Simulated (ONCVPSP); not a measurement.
## U: what ONCVPSP 4.0.1 does with a changed input

Command:

```bash
oncvpsp.x < U.dat > U.out
```

Input:

```
# ATOM AND REFERENCE CONFIGURATION
# atsym  z   nc   nv     iexc    psfile
  U 92.00   14    4  -102130      upf
#
#   n    l    f
    1    0    2.00
    2    0    2.00
    2    1    6.00
    3    0    2.00
    3    1    6.00
    3    2   10.00
    4    0    2.00
    4    1    6.00
    4    2   10.00
    4    3   14.00
    5    0    2.00
    5    1    6.00
    5    2   10.00
    6    0    2.00
    5    3    3.00
    6    1    6.00
    6    2    1.00
    7    0    2.00
#
# PSEUDOPOTENTIAL AND OPTIMIZATION
# lmax
    3
#
#   l,   rc,      ep,       ncon, nbas, qcut
    0    3.00    0.00    4    8    1.90
    1    2.75    0.00    4    8    4.50
    2    4.00    0.00    3    8    4.30
    3    1.35    0.00    4    8    7.60
#
# LOCAL POTENTIAL
# lloc, lpopt,  rc(5),   dvloc0
    4    5    0.85    3.00
#
# VANDERBILT-KLEINMAN-BYLANDER PROJECTORs
# l, nproj, debl
    0    2    3.60
    1    2    3.70
    2    2    1.30
    3    2    3.80
#
# MODEL CORE CHARGE
# icmod, fcfact, rcfact
    1    0.00    0.00
#
# LOG DERIVATIVE ANALYSIS
# epsh1, epsh2, depsh
   -2.00    5.00    0.02
#
# OUTPUT GRID
# rlmax, drl
    6.00    0.01
#
# TEST CONFIGURATIONS
# ncnf
    4
# nvcnf
#   n    l    f
    4
    5    3    3.00
    6    1    6.00
    6    2    1.00
    7    0    1.00
#
    4
    5    3    3.00
    6    1    6.00
    6    2    1.00
    7    0    0.00
#
    4
    5    3    3.00
    6    1    6.00
    6    2    0.00
    7    0    0.00
#
    4
    5    3    3.00
    6    1    5.00
    6    2    1.00
    7    0    2.00
#
```

This is an input that runs to its end, with one change: model core set to icmod 1, fcfact 0.00, rcfact 0.00. The unchanged file is no sound one. Note: ghosts flagged at negative energy: s at -542.8 eV, s at -102.2 eV, p at -199.4 eV, d at -51.6 eV; GHOST(+) flagged for s at 97.5 eV. A true bound ghost makes a file unfit for plane-wave use.

Task: How does the run end?

Result: The program refuses the input: "test_data: must have fcfact>0.0 for icmod= 1 or 3".

```
ONCVPSP  (Optimized Norm-Conservinng Vanderbilt PSeudopotential)
scalar-relativistic version 4.0.1

test_data: must have fcfact>0.0 for icmod= 1 or 3
ERROR: test_data found   1 ERROR; stopping
```
